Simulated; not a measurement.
Isomers of C₄H₇CuN₂S (singlet), relaxed with r2SCAN-D4/def2-SVP; total energies from the program at B2PLYP/def2-TZVP.

```csv
isomer,description,energy (Eh)
A,Cu(IH)(SMe) (C₄H₇CuN₂S),-2304.35374
B,Cu(pzH)(SMe) (C4H7CuN2S),-2304.34933
```

Correlated methods freeze 20 core orbitals.

**Question.** Work out the relative energies (1 Eh = 2625.5 kJ/mol) and the Boltzmann populations at 1200 K from electronic energies alone (R = 8.314 J/mol/K).

**Answer.** ΔE: A 0.0, B 11.6 kJ/mol. RT = 9.98 kJ/mol. Factors exp(−ΔE/RT): A 1, B 0.313; sum 1.313. Populations: A 76.2 %, B 23.8 %. Zero-point energy, vibrational entropy and symmetry numbers are left out and can shift these; an error of 4 kJ/mol changes a ratio by a factor of 1.5. Over the other density-functional and correlated levels in def2 sets, the gap between A and B ranges from 9 to 17 kJ/mol.

Cost: two timed runs behind this (inputs of 15 atoms) took 13 s of wall time each, on 4 threads of Arm Neoverse V2. The hosts were shared, so the times are rough. The program was a development build.
